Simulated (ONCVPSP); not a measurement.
# Configuration tests for uranium (U) (ONCV)

ONCVPSP 4.0.1 input, shortened (lines: element, Z, core and valence counts, functional; n l f; lmax; l rc ep ncon nbas qcut; lloc lpopt rc5 dvloc0; l nproj debl; icmod fcfact rcfact), LDA (Perdew-Zunger), scalar-relativistic:

```
  U 92.00   13    4        3      upf
    1    0    2.00
    2    0    2.00
    2    1    6.00
    3    0    2.00
    3    1    6.00
    3    2   10.00
    4    0    2.00
    4    1    6.00
    4    2   10.00
    4    3   14.00
    5    0    2.00
    5    1    6.00
    5    2   10.00
    5    3    3.00
    6    0    2.00
    6    1    6.00
    6    2    1.00
    3
    0    2.50    0.00    4    9    4.60
    1    1.70    0.00    3    7    4.90
    2    2.90    0.00    4    9    3.70
    3    2.05    0.00    4    9    7.70
    4    5    1.70    4.00
    0    2    3.30
    1    1    0.60
    2    2    0.60
    3    3    3.10
    1    0.75    0.00
```

In the s channel the program set the typed energies aside and used -2.252, 0.050 Ha.

Energies are relative to the spin-unpolarised reference configuration 5f3 6s2 6p6 6d1; without spin polarisation the order of configurations can differ from experiment.

Q: Give the all-electron excitation energy and the error of the potential for: 5f3 6s2 6p6 6d1 7s2; 5f3 6s2 6p6 6d1 7s1; 5f3 6s2 6p6 6d0; 5f2 6s2 6p6 6d2 7s2.

A:

```csv
valence configuration,charge,ΔE all-electron (eV),error AE − PS (meV)
5f3 6s2 6p6 6d1 7s2,0,-19.277,+8.4
5f3 6s2 6p6 6d1 7s1,+1,-12.346,+6.4
5f3 6s2 6p6 6d0,+3,18.362,-11
5f2 6s2 6p6 6d2 7s2,0,-17.117,+173
```

Levels in the configuration 5f2 6s2 6p6 6d2 7s2:

| level | all-electron (eV) | pseudo (eV) |
| --- | --- | --- |
| 5f | -6.510 | -6.292 |
| 6s | -50.889 | -51.035 |
| 6p | -25.446 | -25.425 |
| 6d | -3.245 | -3.232 |
| 7s | -4.765 | -4.778 |

Note: no bound ghost flagged; GHOST(+) flagged for s at 86.4 eV.

Cost: the ONCVPSP run behind this took 7.6 s of wall time on one thread (processor not recorded).
